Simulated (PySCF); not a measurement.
**NMR parameters of trans-RuBr2(CO)4**

trans-RuBr2(CO)4, C4Br2O4Ru.

Bonds: Ru1-Br2 2.539 Å, Ru1-Br3 2.539 Å, Ru1-C4 1.956 Å, Ru1-C6 1.956 Å, Ru1-C8 1.955 Å, Ru1-C10 1.957 Å, C4-O5 1.131 Å, C6-O7 1.131 Å, C8-O9 1.131 Å, C10-O11 1.131 Å.

GIAO calculations in PySCF on the PBE0-D3(BJ)/def2-SVP structure: isolated species, scalar relativity only through the core potential, equivalent atoms averaged; basis pcSseg-1 (def2-TZVP on Ru).

**Question.** Give the isotropic shieldings (ppm) with PBE0, wB97X-D.

**Answer.** 
```csv
atoms,environment,PBE0,wB97X-D
Br2/Br3,bromine bonded to Ru,3552,3659
O5/O7/O9/O11,oxygen bonded to C,-89.1,-93.0
C4/C6/C8/C10,"carbon bonded to O, Ru",-25.5,-28.3
HOMO–LUMO gap (eV),–,4.66,8.22
```

**Question.** And the chemical shifts, against references computed in the same way?

**Answer.** 
```tsv
atoms	nucleus, reference	PBE0	wB97X-D
Br2/Br3	79Br, HBr	-967	-1083
O5/O7/O9/O11	17O, H2O	423.6	426.2
C4/C6/C8/C10	13C, TMS	209.9	212.8
```

**Question.** Which part of the shielding of Br2/Br3 depends on the functional?

**Answer.** Diamagnetic: PBE0 3119, wB97X-D 3120 ppm; paramagnetic: PBE0 433, wB97X-D 539 ppm. The diamagnetic part, set mainly by inner electrons, hardly moves; the paramagnetic part goes with low-lying magnetically allowed excitations and carries the spread.

Ru is described by an effective core potential, so it has no shielding of its own here; spin–orbit effects on the atoms bonded to it, which can be large, are absent, and the values of these neighbours are rough. Relativistic effects, spin–orbit coupling among them, are left out; they matter for Br and for the light atoms bonded to it. Unscaled 17O shifts of doubly bonded oxygen tend to come out too high, by tens of ppm or more. Experimental scales use liquid or dissolved standards, which lie at an offset from isolated H2O (liquid H2O: subtract about 36 ppm).

Wall times with 11 atoms in the input: PBE0/pcSseg-1 Ru:def2-TZVP NMR shielding, 76 s; wB97X-D/pcSseg-1 Ru:def2-TZVP NMR shielding, 82 s. They ran on one thread of Intel Xeon 6975P-C. This isn't a like-for-like benchmark. The hosts were shared with other jobs.
